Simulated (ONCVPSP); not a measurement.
# Configuration tests for uranium (ONCV)

| Quantity | Value |
| --- | --- |
| Element | U (Z = 92) |
| Generator | ONCVPSP 4.0.1 |
| Type | optimised norm-conserving Vanderbilt (ONCV) |
| Functional | BLYP |
| Relativity | scalar-relativistic |
| Frozen core | [Xe] 4f14 5d10 |
| Valence charge | 14 |
| Reference configuration | 5f3 6s2 6p6 6d1 7s2 |
| Partial waves | 6s+7s: rc 2.80 bohr, ncon 3, nbas 7, qcut 3.6 1/bohr, 2 projectors; 6p: rc 2.90 bohr, ncon 3, nbas 7, qcut 3.9 1/bohr, 2 projectors, debl 1.2 Ha; 6d: rc 3.30 bohr, ncon 4, nbas 9, qcut 4.3 1/bohr, 3 projectors, debl 0.5 Ha; 5f: rc 1.90 bohr, ncon 4, nbas 9, qcut 7.7 1/bohr, 1 projector |
| Local potential | polynomial inside 1.60 bohr (lpopt 5, dvloc0 -1 Ha) |
| Core correction | Teter function, fcfact 5.5, rcfact 1.7 |

Energies are relative to the spin-unpolarised reference configuration 5f3 6s2 6p6 6d1 7s2; without spin polarisation the order of configurations can differ from experiment. Not all tests gave a result: 1 of 4 tests not solved or not reliable.

```tsv
valence configuration	charge	ΔE all-electron (eV)	error AE − PS (meV)
5f3 6s2 6p6 6d1 7s1	+1	6.624	-8.1
5f3 6s2 6p6 6d1 7s0	+2	18.733	-38
5f3 6s2 6p6 6d0 7s2	+1	5.241	-18
```

Note: ghosts flagged at negative energy: s at -15.5 eV; GHOST(+) flagged for p at 52.9 eV. A true bound ghost makes a file unfit for plane-wave use.

The ONCVPSP run behind this needed 13 s on one thread (processor not recorded). The command was `oncvpsp.x < U.dat > U.out`.
